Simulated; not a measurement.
Results of a calculation; reference values are marked as such.
Am+, configuration [Xe] 4f14 5d10 5f7 6s1 6p6 7s1 7p1 (not the ground configuration).

Code: a radial shooting solver on a logarithmic mesh with Libxc functionals. Model: scalar-relativistic Kohn-Sham, LDA (Slater exchange, Perdew-Wang correlation), spin-polarised, spherical densities, finite nucleus; open shells are filled with parallel spins first (spin-orbit coupling, left out, can overturn this in heavy ions); Fermi nuclear charge, rms radius 5.9048 fm.

Energy parts (eV):
total: -825848.31
kinetic: 982976.28
electron-nucleus: -2100773.87
Hartree: 305156.90
exchange-correlation: -13207.63

Orbitals (lengths in bohr, moments of r in powers of bohr):
orbital,occ.,eigenvalue (eV),<r^4>
1s up,1,-125321.2,1.653e-07
1s down,1,-125321.1,1.653e-07
2s up,1,-23736.75,0.00002227
2s down,1,-23736.65,0.00002227
2p up,3,-19517.71,0.00002090
2p down,3,-19517.62,0.00002090
3s up,1,-6063.830,0.0007840
3s down,1,-6063.031,0.0007839
3p up,3,-4901.209,0.0009562
3p down,3,-4900.383,0.0009561
3d up,5,-3936.783,0.0007410
3d down,5,-3936.107,0.0007408
4s up,1,-1581.446,0.01559
4s down,1,-1580.809,0.01559
4p up,3,-1201.869,0.02197
4p down,3,-1201.265,0.02195
4d up,5,-835.7415,0.02733
4d down,5,-835.0797,0.02727
4f up,7,-453.7574,0.02985
4f down,7,-452.8717,0.02971
5s up,1,-366.0601,0.2697
5s down,1,-363.3896,0.2668
5p up,3,-246.6168,0.4500
5p down,3,-243.2499,0.4437
5d up,5,-125.3946,0.9026
5d down,5,-121.2953,0.8900
6s up,1,-64.8489,6.249
6s down,0,-60.3381,6.573
6p up,3,-35.8770,15.23
6p down,3,-32.3055,16.70
5f up,7,-16.4797,7.931
5f down,0,-12.1115,10.26
7s up,1,-12.0623,244.9
7s down,0,-10.3317,285.8
7p up,1,-7.1050,727.6
7p down,0,-5.7577,1018

The highest occupied level is 7p up at -7.105 eV. The configuration is held as typed, so some empty levels lie below it. Summed over all electrons, <r^2> = 87.16 bohr^2, which gives a Langevin (diamagnetic) susceptibility term of -69 x 10^-6 cm^3/mol. Spin moment in Bohr magnetons: 10. The spin density at the nucleus is 2180 e/bohr^3 (1s 6, 2s -2, 3s -16, 4s 12, 5s -71, 6s 1981, 7s 271).

Timing: the run behind this took 0.33 s on one thread (processor not recorded).
